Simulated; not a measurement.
Stretching the Ga1–H2 bond in GaH4N (SMILES [NH2][GaH2]) (multiplicity 1 held, fragments rigid). Energies count from the point at 1.562 Å.
Geometry at that point (charge 0, multiplicity 1):
| atom | x (Å) | y (Å) | z (Å) |
|---|---|---|---|
| Ga | 0.0071 | -0.1752 | -0.3421 |
| H | -1.2916 | -0.0769 | -1.2036 |
| H | 1.3319 | -0.9094 | -0.7224 |
| N | -0.0268 | 0.6560 | 1.2808 |
| H | -0.8205 | 1.1614 | 1.6389 |
| H | 0.7460 | 0.6643 | 1.9262 |

Restricted levels (R-, RO-) in cc, def2 and unpolarised 6-31G sets keep to the state of the molecule at rest. Active spaces are followed from a long bond inwards. Levels need not reach the same state.

Correlated levels freeze the cores. Filled d and f shells under p-block atoms count as core.

Run with an electronic-structure code (Gaussian orbitals). Values without a source in brackets are computed.

R-PBE/cc-pVTZ gives 4.606 eV for the energy at R = 4.997 Å.

**Question.** How do the other levels lie against it? Give each less PBE: R-r2SCAN/cc-pVTZ, R-B3LYP/cc-pVTZ, R-wB97X-V/cc-pVTZ, R-MP2/cc-pVTZ, R-CCSD(T)/cc-pVTZ, SC-NEVPT2 on CASSCF(2,2)/cc-pVTZ, FIC-MRCISD+Q on CASSCF(2,2)/cc-pVTZ.

**Answer.** R-r2SCAN/cc-pVTZ 0.405; R-B3LYP/cc-pVTZ 0.434; R-wB97X-V/cc-pVTZ 1.676; R-MP2/cc-pVTZ 0.516; R-CCSD(T)/cc-pVTZ -1.357; SC-NEVPT2 on CASSCF(2,2)/cc-pVTZ -1.093; FIC-MRCISD+Q on CASSCF(2,2)/cc-pVTZ -0.923 eV. 4 of 7 lie above PBE; the widest gap is to R-wB97X-V/cc-pVTZ. With the bond this far stretched, CCSD(T) on a closed-shell reference breaks down: its value, below both multireference levels, is a failure of the method and not the bond's true energy.

Doubts at one or more of the structures used: a restricted determinant that unrestricted orbitals would lower (R-PBE/cc-pVTZ, R-r2SCAN/cc-pVTZ, R-B3LYP/cc-pVTZ, R-wB97X-V/cc-pVTZ, R-MP2/cc-pVTZ, R-CCSD(T)/cc-pVTZ); other coupled-cluster roots lie near (R-CCSD(T)/cc-pVTZ); T1 above 0.05 (R-CCSD(T)/cc-pVTZ).

The program is a quantum-chemistry and plane-wave code.
